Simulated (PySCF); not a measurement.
Calculation: B3LYP-D3(BJ)/def2-TZVP // PBE-D3(BJ)/def2-SVP (PySCF). All species are isolated molecules in the gas phase. B3LYP has the VWN-RPA correlation part, as in Gaussian. 

Reference species: [W(Cl)3(CH3)3] (neutral, multiplicity 1).

The HOMO is -8.18 eV. The dipole moment is 2.60 D and the coordination number is 6.

Changed species: [W(Cl)(CH3)5] (5 of 6 Cl replaced by CH3; the reference has 3 of 6 Cl replaced by CH3).

Task: Give the shifts of the HOMO, dipole moment and coordination number.

Result: the HOMO rises by 0.85 eV, to -7.33 eV; the dipole moment drops by 1.04 D, to 1.56 D; the coordination number stays essentially unchanged.
